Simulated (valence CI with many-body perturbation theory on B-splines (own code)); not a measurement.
The numbers below are computed, except where a source is named.
## Sensitivity of CI+MBPT for Rg⁹⁷⁺

Level of theory: valence CI with perturbative core correlation (CI+MBPT): four valence electrons over a frozen Dirac-Fock core [Ne], radial functions for each j: 6 s, 6 p, 5 d, 3 f, 1 g, with the one-electron correlation potential Σ1, the two-electron term Σ2, the three-electron term Σ3, Breit, model QED; selected CI, second order for the rest, scaled by the run's own slope (own B-spline code, finite nucleus).

The last digits are not significant, and no measured levels were compared; by estimate large intervals hold to a few tenths of a per cent, small ones and those within an open d or f shell to about a per cent. The start configuration was taken from a lighter ion of the sequence.

The reference run has the lowest level (3s^2 3p1/2^2) J=0 and an ionisation energy of 18852.5 eV. Its largest variational space holds 9998 state functions.

Levels are named by their leading jj configuration (3d3/2^4 stands for four electrons in 3d with j = 3/2), which in mixed levels can hold well under half, so a name can repeat and another be missing.

```
                 Level  Reference (eV)  Shift (cm⁻¹)
(3s^2 3p1/2 3p3/2) J=1          2832.1         +5897
(3s^2 3p1/2 3p3/2) J=2          2844.8         +5865
(3s 3p1/2^2 3p3/2) J=2          3160.6        -28581
(3s 3p1/2^2 3p3/2) J=1          3195.2        -19335
(3s^2 3p1/2 3d3/2) J=2          3200.7         +4180
(3s^2 3p1/2 3d3/2) J=1          3294.7         -5175
(3s 3p1/2^2 3d3/2) J=1          3538.6        -30358
(3s 3p1/2^2 3d3/2) J=2          3552.5        -30404
(3s^2 3p1/2 3d5/2) J=2          3758.7         +4939
(3s^2 3p1/2 3d5/2) J=3          3763.7         +5089
(3s 3p1/2^2 3d5/2) J=3          4088.5        -30413
(3s 3p1/2^2 3d5/2) J=2          4114.9        -30508
```

The ionisation energy moves by +0.7 eV.

(1) Which of these changes was made?
A. Davidson tolerance 2e-05 → 0.0003
B. highest l with Σ1, explicit Σ2 and valence Breit (higher l get mean screening factors) 3 → 1; Breit term on → off; QED terms on → off
C. logarithmic knot step 0.27 → 1.1
D. size limit of the variational space 10000 → 1500; second order for the rest on → off

Results:

(1) C. logarithmic knot step 0.27 → 1.1.

Run times: 5 timed runs behind this took 7.4 to 13 s of wall time each (median 9.9 s), on one thread of Arm Neoverse V1. The hosts were shared with other jobs.
